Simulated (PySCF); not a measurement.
In(H)2(F)(AsH3) (AsFH₅In), SMILES [AsH3].[F][InH2] (of its parts, which are bonded in the computed structure), neutral, multiplicity 1.

The structure is a stationary point at B3LYP-D3(BJ)/def2-SVP. The structure was generated by enumeration; whether it is a known compound was not checked. The def2 effective core potentials stand for the cores of In; spin–orbit coupling is left out.

Two levels are set side by side: TDA-PBE/def2-SVPD (PySCF) and TDA-B3LYP/def2-SVPD (PySCF). Vertical, same geometry. The lowest singlet is HOMO→LUMO 99 % with PBE and HOMO→LUMO 98 % with the other functional; states are paired by order. Differences are taken from unrounded values.

```csv
quantity,TDA-PBE
lowest singlet excitation (eV),5.30
lowest triplet excitation (TDA) (eV),5.06
first bright state (f over 0.05) (eV),5.56
its oscillator strength,0.07
```

These are the TDA-PBE values. What does TDA-B3LYP give? (The exact figures need the calculation; the answer reports its results.)


```
quantity                               TDA-B3LYP  TDA-PBE minus TDA-B3LYP
-------------------------------------  ---------  -----------------------
lowest singlet excitation (eV)              5.87                    -0.57
lowest triplet excitation (TDA) (eV)        5.54                    -0.48
first bright state (f over 0.05) (eV)       6.18                    -0.62
its oscillator strength                     0.15                    -0.09
```

A lower first singlet is the usual sign of a functional without exact exchange. Differences between two approximate levels are no errors against the true value.

Rough cost on one machine, each run with all the roots and properties that it gave: TDA-B3LYP against TDA-PBE about 2 times.
